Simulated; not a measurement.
A set of 12 reactions (group exchange), with CCSD(T)/CBS values in kJ/mol:

| reaction | ΔE |
| --- | --- |
| `[CH3][Zn][CH2][CH2][GeH3]` + `[AlH2][NH][SiH3]` → `[AlH2][NH][SiH2][GeH3]` + `C[CH2][Zn][CH3]` | -26.3 |
| `[NH2][Y]([F])[F]` + CH₄ → `[CH3][Y]([NH2])[F]` + H–F | 257.0 |
| `N[SiH](F)CCl` + `[AlH3]` → `N[SiH](F)[CH2][AlH2]` + HCl | -119.7 |
| `C[SiH]1[SiH2][SiH2]1` + CH₃OH → `OC[SiH]1[SiH2][SiH2]1` + CH₄ | 9.7 |
| `[NH2][Mo](=[O])(=[S])[Cl]` + CH₄ → `[CH3][Mo]([NH2])(=[O])=[S]` + HCl | 137.8 |
| `C[Si](C)(Cl)Cl` + `C#C` → `C#C[Si](C)(C)Cl` + HCl | 64.8 |
| `C/C(O)=C\[SeH]` + `[CH3][GaH][F]` → `[CH3][Ga]([F])[SeH]` + `C=C(C)O` | -162.9 |
| `CC[SeH]` + `C#CF` → `FC#C[SeH]` + `CC` | 5.6 |
| `B[SiH](Cl)[SnH3]` + CH₄ → `C[SiH](Cl)[SnH3]` + BH₃ | -5.9 |
| `C=CN(C)[SiH2]Cl` + `CN([SiH3])[SiH3]` → `C[SiH2]N(C)[SiH3]` + `C=CN[SiH2]Cl` | -67.3 |
| `[GeH3][NH]C1=C[SiH2]1` + `C=NC` → `C=N[CH2][GeH3]` + `NC1=C[SiH2]1` | 27.8 |
| `N[SiH2]N[SiH](N)F` + `CC(O)(F)F` → `N[SiH2]C(O)(F)F` + `CN[SiH](N)F` | 165.9 |

Gas-phase electronic energies from the program, PBE0-D4/def2-TZVP geometries. CCSD(T)/CBS adds triple-zeta CCSD(T) − MP2 to the extrapolated MP2 energy (def2 sets, frozen cores). This one scheme is used for every species. Functionals use def2-TZVPP. B3LYP here is the variant with VWN-RPA as its local correlation; programs differ in this. Elements past krypton have def2 core potentials. For Ga, Ge, Mo, Se, Sn, Y outer-core shells are correlated without core-valence functions, which leaves a few kJ/mol of doubt a bond. Scalar relativity is left out up to krypton. One conformer a species, not always the lowest. Close contacts that the SMILES don't draw, and that count in the energies: Al···F 2.03 Å in `N[SiH](F)[CH2][AlH2]`.

Q: Give the mean, mean absolute and largest difference (level minus CCSD(T)/CBS, kJ/mol) for: PBE-D4, B3LYP-D4, ωB97X-V, B2PLYP, PBE, B3LYP, HF/def2-TZVPP, SCS-MP2/def2-TZVPP, CCSD/def2-TZVPP, CCSD(T)/def2-TZVPP, MP2/def2-QZVPP, HF/CBS(def2), MP2/CBS(def2), CCSD/CBS(def2). (An estimate is asked.)

A: The calculation gave: 
```csv
level,mean,mean absolute,largest
PBE-D4,0.3,8.9,34.1
B3LYP-D4,0.7,5.1,13.5
ωB97X-V,0.0,4.6,-12.0
B2PLYP,0.9,4.7,14.1
PBE,-0.4,9.7,33.6
B3LYP,-0.5,6.7,15.7
HF/def2-TZVPP,-2.3,13.0,-68.0
SCS-MP2/def2-TZVPP,2.1,5.5,15.6
CCSD/def2-TZVPP,-1.7,3.3,-11.8
CCSD(T)/def2-TZVPP,-0.4,2.2,-4.6
MP2/def2-QZVPP,3.0,4.3,23.5
HF/CBS(def2),-1.8,13.2,-68.8
MP2/CBS(def2),3.0,4.0,24.4
CCSD/CBS(def2),-1.2,2.4,-11.8
```

The largest T1 diagnostic in the set is 0.025, for `[CH3][Mo]([NH2])(=[O])=[S]` (customary mark 0.02).

CCSD(T)/CBS is a level of theory with its own doubt, and the functionals carry their triple-zeta basis error, so these figures describe this set and don't rank the functionals.

Wall-clock times of runs on species here (2 to 16 atoms): PBE-D4/def2-TZVPP single point (43 runs), 0.2 to 7 s each on 2 to 4 threads, plus one NVIDIA H100 GPU for 4 of the runs; CCSD(T)/def2-QZVPP single point (9 runs), 0.75 s to 4.8 min each on 2 threads, plus one NVIDIA H100 GPU for one of the runs; MP2/def2-QZVPP single point (32 runs), 3.5 to 53 s each on 2 to 4 threads, plus one NVIDIA H100 GPU for 6 of the runs; PBE0-D4/def2-TZVP vibrational analysis (35 runs), 1.2 s to 4 min each on 2 to 4 threads, plus one NVIDIA H100 GPU for 6 of the runs. They ran on various AMD EPYC, Arm Neoverse and Intel Xeon processors (where recorded). Some hosts and some GPUs were shared, so the times are rough. The program was a development build.
